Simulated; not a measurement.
C₁₂H₄₂O₂₀Sn₁₂²⁺ (started as a model of: [(RSn)12O14(OH)6]2+, R = Me). The state is a singlet with charge 2. Geometry PBE-D4/def2-SVP; atoms count from 1.

```xyz
86

Sn   -1.732    2.007    2.277
Sn    0.636   -0.161    3.440
Sn   -2.319   -1.355    2.240
Sn    3.035   -0.553    1.120
Sn   -1.871   -2.534   -0.872
Sn   -0.890    3.030   -0.807
Sn   -3.014    0.539   -1.119
Sn    1.885    2.521    0.880
Sn    0.902   -3.046    0.824
Sn    1.750   -2.021   -2.261
Sn   -0.618    0.141   -3.437
Sn    2.342    1.333   -2.228
O    -0.817    0.119    1.907
O    -2.451    2.014    0.245
O    -0.132    2.957    1.192
O     2.048    0.970    2.266
O     1.581   -1.658    2.227
O    -2.997   -1.068    0.209
O    -1.141   -2.757    1.119
O     2.998    1.059   -0.201
O     2.454   -2.030   -0.234
O    -2.030   -0.982   -2.259
O     0.145   -2.973   -1.183
O    -1.563    1.654   -2.226
O     1.152    2.754   -1.119
O     0.830   -0.132   -1.899
O    -0.464    1.634    4.000
O    -3.197    0.526    2.891
O    -0.934   -1.606    3.904
O     0.480   -1.648   -3.991
O     3.301   -0.558   -2.735
O     1.032    1.453   -3.959
C    -2.743    3.758    3.005
C     1.775   -0.379    5.251
C    -3.876   -2.663    2.937
C     5.018   -0.908    1.834
C    -3.099   -4.188   -1.450
C    -1.481    5.014   -1.344
C    -4.992    0.897   -1.849
C     3.109    4.179    1.453
C     1.484   -5.029    1.372
C     2.755   -3.767   -3.011
C    -1.771    0.374   -5.236
C     3.883    2.656   -2.932
H    -0.121    2.331    4.590
H    -4.154    0.695    2.972
H    -1.270   -1.694    4.817
H     0.135   -2.343   -4.582
H     3.820   -0.641   -3.557
H     0.960    2.224   -4.551
H    -3.062    3.585    4.050
H    -2.043    4.612    2.952
H    -3.621    3.947    2.361
H     2.115   -1.428    5.318
H     2.642    0.304    5.198
H     1.140   -0.123    6.119
H    -4.727   -2.594    2.234
H    -3.474   -3.693    2.954
H    -4.191   -2.357    3.951
H     5.050   -1.909    2.301
H     5.711   -0.860    0.974
H     5.267   -0.126    2.575
H    -3.760   -3.865   -2.275
H    -2.441   -5.012   -1.781
H    -3.698   -4.502   -0.575
H    -0.642    5.703   -1.135
H    -1.731    5.027   -2.421
H    -2.367    5.288   -0.743
H    -5.025    1.907   -2.297
H    -5.226    0.129   -2.609
H    -5.701    0.826   -1.003
H     3.752    3.866    2.296
H     3.728    4.474    0.586
H     2.450    5.013    1.758
H     0.693   -5.731    1.051
H     2.440   -5.262    0.869
H     1.608   -5.061    2.470
H     3.027   -3.610   -4.072
H     3.662   -3.928   -2.401
H     2.069   -4.628   -2.916
H    -2.129    1.418   -5.291
H    -1.133    0.137   -6.108
H    -2.631   -0.319   -5.188
H     4.778    2.505   -2.302
H     4.115    2.428   -3.989
H     3.517    3.695   -2.837
```

In the def2 sets Sn takes a core potential; there is no spin–orbit coupling. Single mean-field runs in def2-SVP are fitted with def2-universal-jkfit.

Question: Estimate the Mulliken populations of the heavy atoms from the PBE0/def2-SVP orbitals of the program.

Answer: 
```tsv
atom	charge (e)
Sn1	1.24
Sn2	1.22
Sn3	1.22
Sn4	1.18
Sn5	1.17
Sn6	1.17
Sn7	1.17
Sn8	1.17
Sn9	1.18
Sn10	1.22
Sn11	1.23
Sn12	1.22
O13	-0.77
O14	-0.76
O15	-0.76
O16	-0.76
O17	-0.76
O18	-0.75
O19	-0.76
O20	-0.76
O21	-0.76
O22	-0.76
O23	-0.75
O24	-0.76
O25	-0.75
O26	-0.77
O27	-0.55
O28	-0.55
O29	-0.54
O30	-0.55
O31	-0.54
O32	-0.55
C33	-0.35
C34	-0.35
C35	-0.35
C36	-0.34
C37	-0.34
C38	-0.34
C39	-0.34
C40	-0.34
C41	-0.34
C42	-0.35
C43	-0.35
C44	-0.35
```
Mulliken values depend strongly on the basis.

Question: And the Mayer bond orders between heavy atoms (over 0.3, the first 40 of 66)?

Answer: Sn1–O13 0.52 (2.13 Å); Sn1–O14 0.52 (2.16 Å); Sn1–O15 0.52 (2.15 Å); Sn1–O27 0.51 (2.17 Å); Sn1–O28 0.51 (2.17 Å); Sn1–C33 0.96 (2.15 Å); Sn2–O13 0.52 (2.13 Å); Sn2–O16 0.52 (2.16 Å); Sn2–O17 0.53 (2.15 Å); Sn2–O27 0.51 (2.18 Å); Sn2–O29 0.52 (2.18 Å); Sn2–C34 0.96 (2.15 Å); Sn3–O13 0.53 (2.13 Å); Sn3–O18 0.52 (2.16 Å); Sn3–O19 0.52 (2.15 Å); Sn3–O28 0.51 (2.17 Å); Sn3–O29 0.53 (2.18 Å); Sn3–C35 0.96 (2.15 Å); Sn4–O16 0.57 (2.15 Å); Sn4–O17 0.59 (2.14 Å); Sn4–O20 0.65 (2.08 Å); Sn4–O21 0.65 (2.09 Å); Sn4–C36 0.99 (2.14 Å); Sn5–O18 0.58 (2.14 Å); Sn5–O19 0.59 (2.13 Å); Sn5–O22 0.65 (2.09 Å); Sn5–O23 0.65 (2.09 Å); Sn5–C37 0.98 (2.14 Å); Sn6–O14 0.58 (2.14 Å); Sn6–O15 0.58 (2.14 Å); Sn6–O24 0.65 (2.09 Å); Sn6–O25 0.66 (2.08 Å); Sn6–C38 0.98 (2.14 Å); Sn7–O14 0.65 (2.09 Å); Sn7–O18 0.66 (2.08 Å); Sn7–O22 0.58 (2.14 Å); Sn7–O24 0.58 (2.14 Å); Sn7–C39 0.98 (2.14 Å); Sn8–O15 0.65 (2.09 Å); Sn8–O16 0.66 (2.09 Å).
